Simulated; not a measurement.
Born–Oppenheimer molecular dynamics of CH4ClF2NSn (10 atoms, charge 0, multiplicity 1). It starts from a relaxed structure.

Computed with an electronic-structure code, RKS PBE-D4/def2-SVP.

- ensemble: NVE (velocity Verlet)
- time step: 0.5 fs
- steps asked: 150
- starting velocities drawn for: 1000 K
- seed: 557738

First frame:

```xyz
10
Properties=species:S:1:pos:R:3
F 0.564 -1.814 -0.954
C 0.387 -1.410 0.367
F 1.614 -0.919 0.764
N -0.553 -0.393 0.536
Sn -0.011 1.461 -0.256
Cl -2.030 2.124 -1.321
H 0.157 -2.333 0.950
H -1.514 -0.683 0.320
H 0.246 2.554 1.045
H 1.223 1.361 -1.448
```

Problem. What does the run give?

Solution. The run went to its last step.

```json
{"steps done": "150", "time covered": "75 fs", "mean temperature over the second half": "554 K", "spread of the potential energy over the second half": "10.1 meV per atom", "mean potential energy of the second half above the start": "46.3 meV per atom"}
```

The conserved energy stayed within 0.26 meV per atom of its start (net change 0.12 meV per atom), so the integration is sound. The temperature averaged 0.55 of the 1000 K drawn at the start: a run that starts near a minimum puts about half its kinetic energy into the potential. A run of 0.075 ps of so small a system gives no equilibrium averages.

Problem. What happens to the structure?

Solution. The same pairs are bonded in the first frame and the last. Pairs count as bonded within 1.25 times the sum of covalent radii (0.12 Å more for H–H). This is one draw of velocities; another would differ in detail.

Problem. How do temperature and energy run in time?

Solution. 
| time (fs) | T (K) | potential energy less start (eV) | conserved less start (meV/atom) |
| --- | --- | --- | --- |
| 0.0 | 1000 | 0.000 | 0.00 |
| 3.5 | 679 | 0.335 | 0.23 |
| 7.0 | 635 | 0.379 | 0.09 |
| 10.5 | 490 | 0.529 | 0.16 |
| 14.0 | 425 | 0.596 | 0.17 |
| 17.5 | 542 | 0.475 | 0.09 |
| 21.0 | 436 | 0.585 | 0.23 |
| 24.5 | 697 | 0.314 | 0.04 |
| 28.0 | 645 | 0.368 | 0.13 |
| 31.5 | 509 | 0.510 | 0.22 |
| 35.0 | 775 | 0.234 | 0.09 |
| 38.5 | 699 | 0.312 | 0.11 |
| 42.0 | 565 | 0.451 | 0.14 |
| 45.5 | 624 | 0.390 | 0.12 |
| 49.0 | 535 | 0.483 | 0.18 |
| 52.5 | 620 | 0.394 | 0.11 |
| 56.0 | 507 | 0.511 | 0.10 |
| 59.5 | 399 | 0.623 | 0.21 |
| 63.0 | 621 | 0.393 | 0.06 |
| 66.5 | 416 | 0.606 | 0.18 |
| 70.0 | 480 | 0.540 | 0.17 |
| 73.5 | 676 | 0.336 | 0.05 |

Time of the run: 10 min on 2 threads of Arm Neoverse N1, with other jobs on the host, peak memory 0.17 GiB.
